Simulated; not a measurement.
Reactions of F2GaHSe, SMILES `[F][Ga]([F])[SeH]`.

Gas-phase electronic energies from the program, PBE0-D4/def2-TZVP geometries. CCSD(T)/CBS is the MP2 limit (def2-TZVPP, def2-QZVPP) plus CCSD(T) − MP2 in def2-TZVPP, frozen cores. This one scheme is used for every species. Functionals use def2-TZVPP. For Br, Ga, Ge, Se outer-core shells are correlated without core-valence functions, which leaves a few kJ/mol of doubt a bond. Scalar relativity is left out up to krypton. One conformer a species, not always the lowest.

```json
{"reaction": "`[F][Ga]([F])[SeH]` + `CBO` → `CB(O)[SeH]` + `[F][GaH][F]`", "CCSD(T)/CBS(def2) (kJ/mol)": "31"}
{"reaction": "`[F][Ga]([F])[SeH]` + `[CH3][GaH][F]` → `[CH3][Ga]([F])[SeH]` + `[F][GaH][F]`", "CCSD(T)/CBS(def2) (kJ/mol)": "-17"}
{"reaction": "`[F][Ga]([F])[SeH]` + `OPO` → `OP(O)[SeH]` + `[F][GaH][F]`", "CCSD(T)/CBS(def2) (kJ/mol)": "?"}
{"reaction": "`[F][Ga]([F])[SeH]` + `F[SiH](F)[SeH]` → `F[Si](F)([SeH])[SeH]` + `[F][GaH][F]`", "CCSD(T)/CBS(def2) (kJ/mol)": "31"}
{"reaction": "`[F][Ga]([F])[SeH]` + `O=CC[SiH3]` → `O=CC([SiH3])[SeH]` + `[F][GaH][F]`", "CCSD(T)/CBS(def2) (kJ/mol)": "135"}
{"reaction": "`[F][Ga]([F])[SeH]` + `C=C` → `C=[CH][Ga]([F])[F]` + H₂Se", "CCSD(T)/CBS(def2) (kJ/mol)": "90"}
{"reaction": "`[F][Ga]([F])[SeH]` + HBr → `[F][Ga]([F])[Br]` + H₂Se", "CCSD(T)/CBS(def2) (kJ/mol)": "?"}
{"reaction": "`[F][Ga]([F])[SeH]` + CH₃OH → `C[O][Ga]([F])[F]` + H₂Se", "CCSD(T)/CBS(def2) (kJ/mol)": "?"}
{"reaction": "`[F][Ga]([F])[SeH]` + `[CH3][GeH3]` → `[CH3][GeH2][SeH]` + `[F][GaH][F]`", "CCSD(T)/CBS(def2) (kJ/mol)": "33"}
{"reaction": "`[F][Ga]([F])[SeH]` + CH₃NH₂ → `C[NH][Ga]([F])[F]` + H₂Se", "CCSD(T)/CBS(def2) (kJ/mol)": "59"}
```

Q: Fill in the missing values. (Estimate.)

A: Computed: `[F][Ga]([F])[SeH]` + `OPO` → `OP(O)[SeH]` + `[F][GaH][F]`: +67.8 kJ/mol; `[F][Ga]([F])[SeH]` + HBr → `[F][Ga]([F])[Br]` + H₂Se: -10.0 kJ/mol; `[F][Ga]([F])[SeH]` + CH₃OH → `C[O][Ga]([F])[F]` + H₂Se: +59.5 kJ/mol.

Largest T1 diagnostic: 0.015, for `[F][GaH][F]`.

Wall-clock times of runs on species here (2 to 11 atoms): PBE0-D4/def2-TZVPP single point (23 runs), 0.5 to 7 s each on 2 to 4 threads; PBE0-D4/def2-TZVP vibrational analysis (22 runs), 3.5 s to 5.2 min each on 2 to 4 threads, plus one NVIDIA H100 GPU for one of the runs. They ran on various AMD EPYC, Arm Neoverse and Intel Xeon processors (where recorded). Some hosts and some GPUs were shared, so the times are rough. The program was a development build.
